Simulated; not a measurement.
`C[N](C)[AlH][NH2]`. The species carries charge 0 and has multiplicity 1.

```
atom    x (Å)    y (Å)    z (Å)
  C1  -0.2109  -1.4733  -0.1178
  N2   0.4301  -0.1876  -0.0235
  C3   1.8676  -0.2874  -0.0500
 Al4  -0.4205   1.3642   0.1142
  N5  -2.1894   1.4182   0.1507
  H6  -1.2990  -1.3733  -0.0993
  H7   0.0738  -2.1341   0.7147
  H8   0.0562  -1.9950  -1.0491
  H9   2.3262   0.7026   0.0202
 H10   2.2271  -0.7556  -0.9785
 H11   2.2507  -0.8917   0.7859
 H12   0.4193   2.6997   0.2032
 H13  -2.8213   0.6366   0.1040
 H14  -2.7100   2.2768   0.2252
```

(1) List the harmonic frequencies (cm⁻¹, unscaled) at PBE0-D4/def2-TZVP. (Estimate.)

(2) Is this a minimum?

(3) Give the ideal-gas thermochemistry at 298.15 K and 1 bar (rigid rotor, harmonic oscillator; point group Cs, symmetry number 1).

(4) And at 400, 500, 600, 800 and 1000 K?

Answers

(1) The program gave: 79, 139, 185, 231, 263, 271, 324, 351, 360, 509, 576, 621, 731, 837, 1031, 1093, 1116, 1169, 1230, 1318, 1441, 1467, 1467, 1475, 1500, 1520, 1569, 1946, 2970, 2976, 3004, 3014, 3099, 3101, 3615, 3704.

(2) Yes, all 36 modes are real.

(3) Zero-point energy 300.9 kJ/mol; H(298) − E = 325.1 kJ/mol; entropy 360.3 J/(mol·K), of which translation 164.7, rotation 111.6, vibration 84.1; G(298) − E = 217.6 kJ/mol. Modes under 100 cm⁻¹ are hindered rotations or soft bends, so the harmonic entropy is rough.

(4) 
```csv
T (K),H − E (kJ/mol),S (J/mol/K),G − E (kJ/mol)
400,339.3,401.2,178.8
500,355.6,437.5,136.8
600,374.0,470.9,91.4
800,415.6,530.7,-8.9
1000,462.5,582.9,-120.4
```

Wall times of runs on this molecule (14 atoms): PBE0-D4/def2-TZVP relaxation, 16 s; PBE0-D4/def2-TZVP vibrational analysis, 2.1 min. They ran on 4 threads of Intel Xeon Platinum 8581C. The hosts were shared with other jobs. The program was a development build.
